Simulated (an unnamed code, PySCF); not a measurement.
C₂H₈GeO, SMILES [GeH]([CH3])([OH])[CH3]. Atoms are numbered in the order given.

```xyz
12

Ge     0.0164    -0.1038     0.2545
C      1.5497    -0.5196    -0.8992
C     -1.6735    -0.4787    -0.6724
O      0.0737     1.6237     0.7583
H      0.1014    -0.8540     1.5986
H      1.4943     0.0503    -1.8400
H      2.4922    -0.2677    -0.3908
H      1.5593    -1.5928    -1.1468
H     -2.5289    -0.2048    -0.0372
H     -1.7363     0.0919    -1.6123
H     -1.7443    -1.5508    -0.9150
H      0.0281     2.2331     0.0105
```

Geometry: B3LYP-D3(BJ)/def2-SVP. One conformer was computed; it need not be the lowest.

Two levels are set side by side: PBE-D3(BJ)/def2-SVP (unnamed code) and B3LYP-D3(BJ)/def2-SVP (unnamed code). Each level has its own optimised geometry; the coordinates shown are those of the second. Frequencies come from the Hessian of PySCF at each geometry. Differences are taken from unrounded values.

| quantity | B3LYP-D3(BJ) | PBE-D3(BJ) | PBE-D3(BJ) minus B3LYP-D3(BJ) |
|---|---|---|---|
| mean bond length (Å) | 1.349 | 1.357 | 0.007 |
| bond Ge1–C2 (Å) | 1.963 | 1.967 | 0.004 |
| bond Ge1–C3 (Å) | 1.963 | 1.967 | 0.004 |
| bond Ge1–O4 (Å) | 1.800 | 1.813 | 0.013 |
| bond Ge1–H5 (Å) | 1.542 | 1.551 | 0.010 |
| bond C2–H6 (Å) | 1.101 | 1.108 | 0.007 |
| bond C2–H7 (Å) | 1.100 | 1.107 | 0.007 |
| bond C2–H8 (Å) | 1.102 | 1.109 | 0.007 |
| bond C3–H9 (Å) | 1.100 | 1.107 | 0.007 |
| bond C3–H10 (Å) | 1.101 | 1.108 | 0.007 |
| bond C3–H11 (Å) | 1.102 | 1.109 | 0.007 |
| bond O4–H12 (Å) | 0.966 | 0.974 | 0.009 |
| highest harmonic wavenumber (cm⁻¹) | 3844 | 3734 | -110 |
| mean harmonic wavenumber (cm⁻¹) | 1371 | 1337 | -33 |
| zero-point energy (kcal/mol) | 58.79 | 57.35 | -1.44 |

GGA bonds tend to be longer and softer than those of functionals with exact exchange. Differences between two approximate levels are no errors against the true value.
